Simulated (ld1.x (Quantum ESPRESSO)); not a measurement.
Before and after: TM potential for thorium (Th)

```json
{"Element": "thorium", "Generator": "ld1.x (Quantum ESPRESSO) 7.5", "Type": "norm-conserving Troullier–Martins (Kleinman–Bylander form)", "Functional": "BLYP", "Relativity": "scalar-relativistic", "Frozen core": "[Rn]", "Valence charge": "4", "Reference configuration": "5f0 6d2 7s2 7p0", "Partial waves": "7p (bound, empty): rc 4.20 bohr; 6d (bound): rc 3.10 bohr; 5f (bound, empty): rc 1.35 bohr; 7s (bound): rc 3.20 bohr", "Local potential": "the s channel", "Core correction": "Bessel-smoothed model core inside 0.90 bohr"}
```

All-electron outer shells of the reference configuration (BLYP, scalar-relativistic, ld1.x):

```tsv
shell	level (eV)	outermost node (bohr)	outermost maximum (bohr)
6s	-45.72	0.81	1.40
6p	-23.11	0.93	1.67
7s	-4.25	1.82	3.49
5f	-3.58	0.46	1.15
6d	-2.89	1.13	2.43
7p	-1.14	2.27	5.02
```

Change: all radii but the core radius scaled by about 0.97 (s 3.10, p 4.08, d 3.00, f 1.30 bohr).

Cutoffs: the cutoffs (Ry, on a coarse ladder) from which the occupation-weighted sum of valence levels, in a spherical-Bessel basis at the reference potential, stays within 10 and 1 mRy of its value at 400 Ry; they do not see the model core or the augmentation charge, which bear on the density cutoff. Errors are all-electron minus pseudo energies relative to the spin-unpolarised reference configuration.

Question: What does the change do?

Answer: The potential gets harder (8 Ry and 12 Ry → 8 Ry and 15 Ry); the errors of the 7 common tests hardly move; neither file shows a bound ghost. A smaller radius makes the pseudo-wave follow the all-electron one further in, where it bends more sharply, so more plane waves are needed.

| quantity | base | changed |
| --- | --- | --- |
| cutoff, loose | 8 Ry | 8 Ry |
| cutoff, tight | 12 Ry | 15 Ry |
| bound ghosts | none | none |
| error for 5f0 6d2 7s1 7p0, meV [ΔE 6.77 eV] | -7.4 | -6.7 |
| error for 5f0 6d2 7s0 7p0, meV [ΔE 18.96 eV] | -48 | -47 |
| error for 5f0 6d1 7s0 7p0, meV [ΔE 37.68 eV] | -239 | -247 |
| error for 5f0 6d3 7s0 7p0, meV [ΔE 7.79 eV] | -49 | -43 |
| error for 5f0 6d2.5 7s1.5 7p0, meV [ΔE 0.71 eV] | -8.6 | -7.7 |
| error for 5f0 6d2 7s1 7p1, meV [ΔE 3.24 eV] | -6.2 | -5.8 |
| error for 5f0 6d3 7s1 7p0, meV [ΔE 1.46 eV] | -29 | -26 |

Base: The cutoffs count occupied waves only; the empty 5f level needs 100 Ry at the loose tolerance. Changed file: The cutoffs count occupied waves only; the empty 5f level needs 100 Ry at the loose tolerance.

Cost: two timed runs behind this took 2.2 s of wall time each, on one thread (processor not recorded).
